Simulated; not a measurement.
The numbers below are computed, except where a source is named.
The plutonium ion Pu13+, configuration [Hg] 6p1 (the NIST ground configuration).

Code: a radial shooting solver on a logarithmic mesh with Libxc functionals. Model: Dirac Kohn-Sham, PBE, spin-unpolarised, spherical densities, finite nucleus; open shells fill j = l - 1/2 first; Fermi nuclear charge, rms radius 5.8948 fm.

Energy parts (eV):
total: -806181.03
kinetic: 997715.11
electron-nucleus: -2072082.22
Hartree: 281511.11
exchange-correlation: -13325.03

Orbitals (lengths in bohr, moments of r in powers of bohr; r(max) is where P^2 peaks; r(90%) holds 90 % of the orbital's charge):
orbital,occ.,eigenvalue (eV),<r>,<r^4>,r(max),r(90%)
1s1/2,2,-122092.9,0.01323,1.750e-07,0.007818,0.0246
2s1/2,2,-23172.27,0.05470,0.00002348,0.04700,0.0867
2p1/2,2,-22395.37,0.04413,0.00001330,0.03331,0.0749
2p3/2,4,-18134.75,0.05464,0.00002606,0.04250,0.0889
3s1/2,2,-6057.306,0.1425,0.0008334,0.1328,0.211
3p1/2,2,-5697.569,0.1336,0.0007026,0.1227,0.202
3p3/2,4,-4710.233,0.1525,0.001145,0.1409,0.228
3d3/2,4,-4134.795,0.1313,0.0007209,0.1082,0.204
3d5/2,6,-3936.846,0.1369,0.0008281,0.1130,0.211
4s1/2,2,-1726.267,0.3090,0.01668,0.2950,0.443
4p1/2,2,-1561.885,0.3067,0.01685,0.2906,0.445
4p3/2,4,-1301.158,0.3436,0.02618,0.3256,0.496
4d3/2,4,-1038.045,0.3393,0.02706,0.3129,0.502
4d5/2,6,-990.3456,0.3502,0.03051,0.3229,0.518
4f5/2,6,-644.5244,0.3368,0.03097,0.2730,0.521
4f7/2,8,-631.8187,0.3421,0.03280,0.2773,0.528
5s1/2,2,-552.6743,0.6347,0.2814,0.6077,0.894
5p1/2,2,-486.9582,0.6562,0.3285,0.6229,0.931
5p3/2,4,-421.5864,0.7292,0.4970,0.6926,1.03
5d3/2,4,-323.0687,0.7944,0.7334,0.7385,1.14
5d5/2,6,-312.7223,0.8168,0.8172,0.7598,1.17
6s1/2,2,-236.1866,1.232,3.805,1.200,1.71
6p1/2,1,-211.7277,1.302,4.797,1.265,1.81
6p3/2,0,-193.1738,1.419,6.712,1.388,1.97

The highest occupied level is 6p1/2 at -211.73 eV. Summed over all electrons, <r^2> = 21.52 bohr^2, which gives a Langevin (diamagnetic) susceptibility term of -17 x 10^-6 cm^3/mol. The density falls to 0.001 e/bohr^3 at r = 2.40 bohr. The electron density at the nucleus is 7.246e+06 e/bohr^3.

Timing: the calculation behind this took 0.19 s (wall time) on one thread (processor not recorded).
